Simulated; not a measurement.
An input meant for BeMe(OMe) (C₂H₆BeO) (charge 0, singlet).

```yaml
crystal:
  periodic: [true, true, true]
  atoms:
    - {symbol: Be, position_ang: [0.026898, -0.185204, 0.533891]}
    - {symbol: C, position_ang: [0.111235, -0.734348, 2.127870]}
    - {symbol: H, position_ang: [-0.850483, -0.649677, 2.643898]}
    - {symbol: H, position_ang: [0.837728, -0.168393, 2.719735]}
    - {symbol: H, position_ang: [0.408566, -1.786331, 2.185371]}
    - {symbol: O, position_ang: [-0.041384, 0.266689, -0.777377]}
    - {symbol: C, position_ang: [-0.108898, 0.718889, -2.082818]}
    - {symbol: H, position_ang: [-1.048399, 1.254337, -2.261212]}
    - {symbol: H, position_ang: [-0.054794, -0.118344, -2.788015]}
    - {symbol: H, position_ang: [0.719521, 1.402382, -2.301343]}
basis:
  gaussian: {orbitals: cc-pVDZ}
hamiltonian: {xc: {name: r2SCAN}, dispersion: d3bjatm}
scf: {omitted_lower_state_checks: [starts]}
output: {forces: true}
```

```sh
$ dft run in.yaml --threads 4 --pin off --events-out ev --progress --plain --max-ram 3916MiB
```

Shortened log:

```
Error: YAML parse error: error: line 2 column 3: crystal: missing field `lattice` (a structure is typed as `lattice` and `atoms`, a molecule's as `atoms` in Å alone, or read from a run's directory, `checkpoint`)
 --> <input>:2:3
1 | crystal:
2 |   periodic: [true, true, true]
3 |   atoms:
4 |     - {symbol: Be, position_ang: [0.026898, -0.185204, 0.533891]}
```

Problem. Something in this input is off. What?

Solution. The species is marked periodic without a cell. The input was rejected before any iteration.

Timing: the run behind this (10 atoms in its input) lasted 0.05 s of wall time on 4 threads of Arm Neoverse V1. The host was shared, and the program was a development build.
